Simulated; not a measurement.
All-electron atom: Md+ in [Rn] 5f12 6d1 7s1 (not the ground configuration). Method: scalar-relativistic Kohn-Sham, LDA (Slater exchange, Perdew-Wang correlation), spin-polarised, spherical densities, finite nucleus; open shells are filled with parallel spins first (spin-orbit coupling, left out, can overturn this in heavy ions); Fermi nuclear charge, rms radius 5.89 fm (estimated from 0.836 A^(1/3) + 0.57 fm); computed with a radial shooting solver on a logarithmic mesh with Libxc functionals.

Normalised radial functions P(r) = r R(r), r in bohr:

| r | 7s up |
|---|---|
| 0.0005824 | 0.0227 |
| 0.0009338 | 0.0299 |
| 0.001509 | 0.0383 |
| 0.002419 | 0.0463 |
| 0.003879 | 0.0506 |
| 0.006268 | 0.0451 |
| 0.01005 | 0.0213 |
| 0.01611 | -0.0237 |
| 0.02604 | -0.0692 |
| 0.04174 | -0.0527 |
| 0.06746 | 0.0564 |
| 0.1081 | 0.0883 |
| 0.1734 | -0.0968 |
| 0.2802 | -0.0534 |
| 0.4492 | 0.1997 |
| 0.726 | -0.1425 |
| 1.164 | -0.2443 |
| 1.866 | 0.3479 |
| 3.015 | 0.6432 |
| 4.834 | 0.3242 |
| 7.75 | 0.0457 |

7s up: eigenvalue -11.394 eV, 6 radial nodes at r = 0.0129, 0.0542, 0.140, 0.304, 0.632, 1.45 bohr, <r> = 3.26 bohr, 90 % of the charge inside 4.70 bohr.

Cost: the run behind this took 0.33 s (wall time) on one thread (processor not recorded).
